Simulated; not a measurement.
Two isomers of C3H9BO: A = `BCCCO`, B = `BCCOC`.

Calculated with an electronic-structure code (gas phase, PBE0-D4/def2-TZVP geometries, no zero-point term in ΔE). CCSD(T)/CBS adds triple-zeta CCSD(T) − MP2 to the extrapolated MP2 energy (def2 sets, frozen cores). Functionals use def2-TZVPP. B3LYP here is the variant with VWN-RPA as its local correlation; programs differ in this. Each species was taken in one conformer, which may not be the lowest.

(1) Which isomer does CCSD(T)/CBS put lower? Give the gap. (Best estimate.)

(2) Give E(B) − E(A) in kcal/mol with CCSD(T)/def2-SVP, PBE0-D4, CCSD(T)/def2-TZVPP, B3LYP-D4, CCSD/def2-TZVPP, HF/def2-TZVPP, MP2/def2-TZVPP. (Estimate.)

(3) Does the order hold for the free energy at 298.15 K (harmonic terms from PBE0-D4)? (An estimate is asked.)

Largest T1 diagnostic: 0.010.

Results:

(1) The calculation gave: A, by 8.8 kcal/mol.

(2) The calculation gave: CCSD(T)/def2-SVP 7.3, PBE0-D4 8.1, CCSD(T)/def2-TZVPP 8.3, B3LYP-D4 6.8, CCSD/def2-TZVPP 8.2, HF/def2-TZVPP 5.8, MP2/def2-TZVPP 9.1. None reverses the order clearly.

(3) The calculation gave: Yes: G(B) − G(A) = +7.6 kcal/mol, for one conformer each. Modes under 60 cm⁻¹, often nearly free rotors, make the harmonic entropy too high.

Leaving LDA and LC-ωPBE aside and taking each functional with its dispersion term where it has one, the values, not all of them listed here, spread over 2.2 kcal/mol, from BLYP-D4 to PBE-QIDH. From BLYP to BHLYP (50 % exact exchange), in def2-TZVPP and without D4, E(B) − E(A) moves by +0.9 kcal/mol.

Wall-clock times of runs on species here (14 atoms): BLYP-D4/def2-TZVPP single point (2 runs), 1.2 to 1.9 s each; PBE0-D4/def2-TZVPP single point (2 runs), 1.6 to 2.3 s each; PBE0-D4/def2-TZVP relaxation (2 runs), 18 to 56 s each; PBE0-D4/def2-TZVP vibrational analysis (2 runs), 1.7 to 2.5 min each. They ran on 4 threads of Intel Xeon 6975P-C or Intel Xeon at 2.6 GHz. The hosts were shared with other jobs. The program was a development build.
